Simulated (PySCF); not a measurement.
C4H10OSi. Atoms are numbered in the order given.

```xyz
16

C     -1.5271     1.4755     0.4467
C     -1.0955     0.0346     0.3265
O     -1.0739    -0.3865    -1.0523
C      0.0788    -1.2328    -1.1416
Si     0.7294    -0.5153     0.4972
C      2.0023     0.8506     0.3367
H     -2.5216     1.6176    -0.0062
H     -1.5890     1.7756     1.5043
H     -0.8271     2.1522    -0.0670
H     -1.7873    -0.6113     0.9055
H      0.6309    -1.0425    -2.0771
H     -0.1942    -2.3058    -1.1193
H      1.1107    -1.4524     1.6025
H      2.0698     1.4415     1.2637
H      3.0011     0.4355     0.1292
H      1.7342     1.5292    -0.4871
```
Charge 0, spin multiplicity 1.

The structure is a stationary point at PBE0-D3(BJ)/def2-SVP. The structure was generated by enumeration; whether it is a known compound was not checked.

The numbers are results of r2SCAN/def2-TZVP (PySCF), not measurements.

ESP charges are fitted to the potential on shells at 1.4 to 2.0 van der Waals radii. Atomic charges (e):

```json
[
 {"atom": "C1", "ESP fit": "-0.60", "Mulliken": "-0.31", "meta-Löwdin": "-0.34", "IAO": "-0.43", "Löwdin": "-0.31"},
 {"atom": "C2", "ESP fit": "0.28", "Mulliken": "0.01", "meta-Löwdin": "-0.09", "IAO": "-0.16", "Löwdin": "-0.41"},
 {"atom": "O3", "ESP fit": "-0.31", "Mulliken": "-0.30", "meta-Löwdin": "-0.41", "IAO": "-0.42", "Löwdin": "0.15"},
 {"atom": "C4", "ESP fit": "-0.26", "Mulliken": "-0.14", "meta-Löwdin": "-0.24", "IAO": "-0.34", "Löwdin": "-0.40"},
 {"atom": "Si5", "ESP fit": "0.51", "Mulliken": "0.32", "meta-Löwdin": "0.74", "IAO": "0.91", "Löwdin": "0.34"},
 {"atom": "C6", "ESP fit": "-0.73", "Mulliken": "-0.47", "meta-Löwdin": "-0.61", "IAO": "-0.74", "Löwdin": "-0.45"},
 {"atom": "H7", "ESP fit": "0.17", "Mulliken": "0.11", "meta-Löwdin": "0.12", "IAO": "0.15", "Löwdin": "0.12"},
 {"atom": "H8", "ESP fit": "0.14", "Mulliken": "0.10", "meta-Löwdin": "0.12", "IAO": "0.14", "Löwdin": "0.13"},
 {"atom": "H9", "ESP fit": "0.16", "Mulliken": "0.09", "meta-Löwdin": "0.11", "IAO": "0.14", "Löwdin": "0.12"},
 {"atom": "H10", "ESP fit": "0.00", "Mulliken": "0.05", "meta-Löwdin": "0.09", "IAO": "0.12", "Löwdin": "0.13"},
 {"atom": "H11", "ESP fit": "0.13", "Mulliken": "0.09", "meta-Löwdin": "0.11", "IAO": "0.14", "Löwdin": "0.11"},
 {"atom": "H12", "ESP fit": "0.08", "Mulliken": "0.08", "meta-Löwdin": "0.10", "IAO": "0.13", "Löwdin": "0.11"},
 {"atom": "H13", "ESP fit": "-0.15", "Mulliken": "-0.06", "meta-Löwdin": "-0.11", "IAO": "-0.14", "Löwdin": "-0.04"},
 {"atom": "H14", "ESP fit": "0.19", "Mulliken": "0.13", "meta-Löwdin": "0.13", "IAO": "0.16", "Löwdin": "0.13"},
 {"atom": "H15", "ESP fit": "0.19", "Mulliken": "0.13", "meta-Löwdin": "0.14", "IAO": "0.16", "Löwdin": "0.13"},
 {"atom": "H16", "ESP fit": "0.20", "Mulliken": "0.14", "meta-Löwdin": "0.13", "IAO": "0.16", "Löwdin": "0.13"}
]
```

Question: Give the Mayer and Wiberg (Löwdin basis) orders of the bonds. (An estimate is asked for; the answer gives what the named calculation found.)

Answer: 
```csv
bond,Mayer,Wiberg
C1–C2,0.97,1.32
C2–O3,0.95,1.38
O3–C4,0.95,1.44
C2–Si5,0.96,0.99
C4–Si5,0.97,1.07
Si5–C6,0.98,1.22
C1–H7,0.97,0.90
C1–H8,0.97,0.90
C1–H9,0.97,0.90
C2–H10,0.93,0.83
C4–H11,0.95,0.90
C4–H12,0.94,0.90
Si5–H13,0.94,0.90
C6–H14,0.95,0.90
C6–H15,0.95,0.90
C6–H16,0.95,0.90
```
